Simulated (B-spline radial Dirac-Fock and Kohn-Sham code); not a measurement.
# Photoelectron lines of Lr at 216 eV

System: the free lawrencium atom, configuration [Rn] 5f14 7s2 7p1.

Input of the calculation (task.json; shells as n, l, electrons):

```json
{"items": [{
  "Z": 103,
  "q": 0,
  "cfg": [[1, 0, 2], [2, 0, 2], [2, 1, 6], [3, 0, 2], [3, 1, 6], [3, 2, 10], [4, 0, 2], [4, 1, 6], [4, 2, 10], [4, 3, 14], [5, 0, 2], [5, 1, 6], [5, 2, 10], [5, 3, 14], [6, 0, 2], [6, 1, 6], [7, 0, 2], [7, 1, 1]],
  "A": 266,
  "rrms": 5.9465,
  "do": ["binding", "quiet", "photo"],
  "hv": [34.4, 77.6, 216.0, 286.0, 317.0, 1480.0, 2110.0, 3660.0, 4400.0, 4600.0, 9730.0, 10400.0, 10900.0, 12600.0, 13700.0, 30900.0, 38600.0, 45500.0, 67600.0, 75700.0, 89300.0, 109000.0, 125000.0, 144000.0]
}]}
```

Run with: `python xray_run.py task.json out`

The computed values come from a radial atomic solver: Dirac-Hartree-Slater photoionisation with all multipoles and Dirac-Fock thresholds. The asymmetry parameter β is from the dipole term alone. Kinetic energies are from the vacuum level. Open shells are spread statistically over j, without multiplet splitting.

The last column is dσ/dΩ = σ/(4π) · [1 − (β/2) P₂(cos θ)] at θ = 0° from the beam of unpolarised light.

```csv
subshell,electrons,binding (eV),kinetic (eV),σ (kb),β,dσ/dΩ (kb/sr)
O4 (5d3/2),4,187.1,28.91,754,0.27,51.8
O5 (5d5/2),6,169.8,46.24,770,1.50,15.4
O6 (5f5/2),6,19.71,196.3,462,1.36,11.7
O7 (5f7/2),8,17.15,198.9,465,1.53,8.75
P1 (6s),2,82.62,133.4,39.7,-0.62,4.14
P2 (6p1/2),2,52.44,163.6,82.2,1.18,2.67
P3 (6p3/2),4,32.97,183.0,84.0,-0.38,7.96
Q1 (7s),2,7.99,208.0,4.48,-0.23,0.397
Q2 (7p1/2),0.33,4.39,211.6,0.714,0.92,0.0307
Q3 (7p3/2),0.67,3.42,212.6,0.641,-0.36,0.0601
```

Branching ratios of the spin-orbit partners (statistical value in brackets): 5d 1.02 (1.50), 5f 1.01 (1.33), 6p 1.02 (2.00), 7p 0.90 (2.00).

Run: 6.3 s of CPU time on 1 thread of AMD EPYC 9R45 96-Core Processor (shared host), peak memory 0.52 GiB.
